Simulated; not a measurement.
Reactions of FGaGeH₄O (`[F][GaH][O][GeH3]`).

Gas-phase electronic energies from the program, PBE0-D4/def2-TZVP geometries. CCSD(T)/CBS is the MP2 limit (def2-TZVPP, def2-QZVPP) plus CCSD(T) − MP2 in def2-TZVPP, frozen cores. This one scheme is used for every species. Functionals use def2-TZVPP. For Ga, Ge outer-core shells are correlated without core-valence functions, which leaves a few kJ/mol of doubt a bond. Scalar relativity is left out up to krypton. One conformer a species, not always the lowest. Close contacts that the SMILES don't draw, and that count in the energies: Ga···F 2.19 Å in `[F][GaH][CH2][GaH2]`.

```
                                                                                                        reaction  LDA (SPW92) (kcal/mol)  CCSD(T)/CBS(def2) (kcal/mol)
                                                                 `[F][GaH][O][GeH3]` → `[OH][GaH][F]` + `[GeH2]`                    54.3                          49.1
                                                `[F][GaH][O][GeH3]` + ethylene → `C=[CH][GaH][F]` + `[OH][GeH3]`                    16.1                          18.1
                                      `[F][GaH][O][GeH3]` + `[CH3][GaH2]` → `[F][GaH][CH2][GaH2]` + `[OH][GeH3]`                     5.3                           9.7
                                      `[F][GaH][O][GeH3]` + `O[SiH](F)F` → `F[SiH](F)[O][GeH3]` + `[OH][GaH][F]`                    -0.3                          -0.9
`[F][GaH][O][GeH3]` + `[SiH3][GeH2][SiH2][GeH2][GeH3]` → `[GeH3][SiH2][GeH2][SiH2][GeH2][GeH3]` + `[OH][GaH][F]`                    -2.2                           2.0
                                                `[F][GaH][O][GeH3]` + `N=C=S` → `S=C=[N][GeH3]` + `[OH][GaH][F]`                    -2.1                          -3.5
```

Largest T1 diagnostic: 0.019, for `N=C=S`.

Wall times of runs on species here (3 to 20 atoms): PBE0-D4/def2-TZVPP single point (14 runs), 0.4 to 5.5 s each on 2 to 6 threads, plus one NVIDIA H100 GPU for 2 of the runs; PBE0-D4/def2-TZVP vibrational analysis (12 runs), 3 s to 3.6 min each on 2 to 4 threads. They ran on various AMD EPYC, Arm Neoverse and Intel Xeon processors (where recorded). Some hosts and some GPUs were shared, so the times are rough. The program was a development build.
